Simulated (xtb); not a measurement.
The xtb input:
```
$ xtb mol.xyz --gfn 2 --chrg 1 --opt vtight --json

# file mol.xyz
4

O     -0.78878146    -0.28020879     0.06844238
C      0.37698176    -0.07067630    -0.19880495
S      1.88449896     0.08598935    -0.61489956
H     -1.35251200     0.26399647     0.67014615
```

Question: What is the computed total energy at the end of the optimisation (GFN2-xTB (xtb 6.7.1))?

Answer: -9.4400 Eh

Question: Give the HOMO-LUMO gap at the level GFN2-xTB.

Answer: 3.94 eV
